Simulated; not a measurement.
Final energies of [TaO]+ in kcal/mol relative to the state "triplet", each level at its own relaxed geometry (unnamed code in def2-TZVP with def2 ECPs; open shells unrestricted; singlets unrestricted at PBE, unrestricted at r2SCAN, unrestricted at B3LYP (VWN5), unrestricted at PBE0). An optimiser finds the nearest stationary point, so a lower structure may exist.

A dagger marks a broken-symmetry M_S = 0 solution, which mixes the singlet with higher spin states; where it is the zero, the whole column rests on it.

The multiplicity alone is fixed; the levels may sit in different spatial states of the open shells. CCSD(T) was run as well and is left out as doubtful (T1 = 0.047).

The structure taken as zero, at PBE0/def2-TZVP with def2 ECPs:

```xyz
2

Ta     0.0080    -0.0111    -0.8297
O     -0.0080     0.0111     0.8297
```
Charge +1, spin multiplicity 3.

```
state             ends at PBE0 as   PBE  r2SCAN  B3LYP (VWN5)  PBE0
-------  ------------------------  ----  ------  ------------  ----
singlet  bonds of the start (C∞v)  3.6†    5.0†          3.5†  5.4†
triplet  bonds of the start (C∞v)   0.0     0.0           0.0   0.0
quintet  bonds of the start (C∞v)  86.7    78.4          80.2  77.2
```

Spin–orbit coupling is left out, which matters for heavy atoms.
singlet at PBE0: With <S²> = 0.98, this M_S = 0 solution mixes singlet and triplet and is not a pure singlet.
